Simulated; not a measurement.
Consider the redistribution: `[AlH2][CH2][SiH2][SeH]` + `NBF` → `NB[SiH2][SeH]` + `F[CH2][AlH2]`.

Calculated with an electronic-structure code (gas phase, PBE0-D4/def2-TZVP geometries, no zero-point term in ΔE). CBS: MP2 limit from def2 TZ/QZ plus the TZ coupled-cluster correction, frozen cores. This one scheme is used for every species. DFT in def2-TZVPP. B3LYP here is the variant with VWN-RPA as its local correlation; programs differ in this. For Se outer-core shells are correlated without core-valence functions, which leaves a few kJ/mol of doubt a bond. Scalar relativity is left out up to krypton. Each species was taken in one conformer, which may not be the lowest. Close contacts that the SMILES don't draw, and that count in the energies: Se···Al 2.70 Å in `[AlH2][CH2][SiH2][SeH]`.

Is it downhill or uphill in electronic energy at CCSD(T)/CBS, and by how much? (An estimate is asked.)

Computed: Uphill: ΔE = +3.33 eV.

What do these levels give: PBE-D4, B3LYP-D4, ωB97X-V, PBE, r2SCAN, PBE0, MP2/def2-TZVPP, CCSD/def2-TZVPP, MP2/def2-QZVPP, SCS-MP2/def2-QZVPP, HF/CBS(def2), MP2/CBS(def2)? (Estimate.)

The program gave: PBE-D4 3.17, B3LYP-D4 3.17, ωB97X-V 3.21, PBE 3.11, r2SCAN 3.34, PBE0 3.23, MP2/def2-TZVPP 3.51, CCSD/def2-TZVPP 3.29, MP2/def2-QZVPP 3.51, SCS-MP2/def2-QZVPP 3.37, HF/CBS(def2) 3.14, MP2/CBS(def2) 3.52 eV.

Largest T1 diagnostic among the species: 0.012.

From PBE to PBE0 (25 % exact exchange), in def2-TZVPP and without D4, ΔE moves by +0.12 eV. The D4 term adds +0.10 eV with B3LYP and +0.05 eV with PBE0; it sums over pairs of atoms, weighted by their polarisabilities, and B3LYP, whose exchange is more repulsive, gets the larger term.

Wall times of runs on species here (6 to 11 atoms): PBE-D4/def2-TZVPP single point (4 runs), 0.45 to 2.5 s each on 2 to 4 threads; wB97X-V/def2-TZVPP single point (4 runs), 1.1 to 8 s each on 2 to 4 threads; PBE0-D4/def2-TZVP relaxation (4 runs), 3 to 55 s each on 2 to 4 threads; CCSD(T)/def2-QZVPP single point, 2.8 min on 2 threads. They ran on AMD EPYC 7R13 or Arm Neoverse V1 (where recorded). Some hosts were shared with other jobs. The program was a development build.
